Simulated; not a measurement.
All-electron atom: Sb3+ in [Kr] 4d10 5s2 (the NIST ground configuration).

All-electron calculation, scalar-relativistic Kohn-Sham, LDA (Slater exchange, VWN5 correlation), spin-polarised, spherical densities, finite nucleus; Fermi nuclear charge, rms radius 4.6802 fm. Program: a radial shooting solver on a logarithmic mesh with Libxc functionals.

Energy parts (hartree):
| part | energy |
|---|---|
| total | -6473.98618 |
| kinetic | 6769.03722 |
| electron-nucleus | -15610.63274 |
| Hartree | 2531.36659 |
| exchange-correlation | -163.75726 |

Orbitals (lengths in bohr, moments of r in powers of bohr; <r^-3> diverges for s and p1/2; r(90%) holds 90 % of the orbital's charge):
orbital  occ.  eigenvalue (hartree)     <r^2>  r(90%)  <r^-3>      <r>
1s          2             -1113.464  0.001096  0.0511       -  0.02845
2s          2             -170.4041   0.01776   0.190       -   0.1227
2p          6             -153.1919   0.01402   0.174    5032   0.1072
3s          2             -34.26923    0.1253   0.487       -   0.3311
3p          6             -28.65653    0.1257   0.494   941.5   0.3291
3d         10             -20.06300    0.1108   0.481   129.8   0.3056
4s          2              -6.54566    0.7067    1.14       -   0.7903
4p          6              -4.82168    0.8279    1.25   176.6   0.8514
4d         10              -2.31375     1.227    1.57   17.29    1.021
5s          2              -1.44783     4.536    2.89       -    2.012

The highest occupied level is 5s at -39.397 eV. For comparison, the ionisation energy in NIST's Atomic Spectra Database is 43.80 eV (measured). In exact Kohn-Sham theory the highest level is minus the ionisation energy, but local and semilocal functionals leave it too shallow, through self-interaction and a potential that decays too fast; potentials with the right tail come closer.

Cost: the calculation behind this needed 0.18 s on one thread (processor not recorded).
